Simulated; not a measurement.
`OC(O)[SiH2][SiH3]` + `O[SiH]` → `[SiH]O[SiH3]` + `OC(O)[SiH3]`  (cleavage of the Si–Si bond)

Isolated molecules relaxed with PBE0-D4/def2-TZVP; ΔE leaves out vibrations. CBS: MP2 limit from def2 TZ/QZ plus the TZ coupled-cluster correction, frozen cores. This one scheme is used for every species. Functionals use def2-TZVPP. B3LYP here is the variant with VWN-RPA as its local correlation; programs differ in this. One conformer a species, not always the lowest.

```csv
level,ΔE (kJ/mol),difference from CCSD(T)/CBS
PBE-D4,-65.4,26.0
PBE0-D4,-73.9,17.5
PBE,-66.4,25.0
r2SCAN,-83.2,8.2
B3LYP,-94.7,-3.3
HF/def2-TZVPP,-122.2,-30.8
MP2/def2-TZVPP,-98.6,-7.2
SCS-MP2/def2-TZVPP,-104.3,-12.9
CCSD/def2-TZVPP,-96.1,-4.7
CCSD(T)/def2-TZVPP,-91.7,-0.3
HF/def2-QZVPP,-124.5,-33.1
MP2/def2-QZVPP,-99.3,-7.9
SCS-MP2/def2-QZVPP,-104.7,-13.3
HF/CBS(def2),-124.8,-33.4
MP2/CBS(def2),-98.4,-7.0
CCSD/CBS(def2),-95.8,-4.4
CCSD(T)/CBS,-91.4,0
```

Largest T1 diagnostic among the species: 0.016.

From PBE to PBE0 (25 % exact exchange), in def2-TZVPP and without D4, ΔE moves by −8.6 kJ/mol. In def2-TZVPP, CCSD(T) changes the Hartree–Fock value by +30.5 kJ/mol (the triples alone add +4.4 kJ/mol) and MP2 changes it by +23.6 kJ/mol.

CCSD(T)/CBS has its own doubt, a few kJ/mol and more with outer-core shells, so smaller differences from it don't rank the levels.

Wall times of runs on species here (4 to 13 atoms): PBE-D4/def2-TZVPP single point (4 runs), 0.4 to 3.5 s each; CCSD(T)/def2-TZVPP single point (4 runs), 1 s to 5.5 min each. They ran on 2 to 4 threads of Arm Neoverse V1 or Arm Neoverse V2 (where recorded). Some hosts were shared with other jobs. The program was a development build.
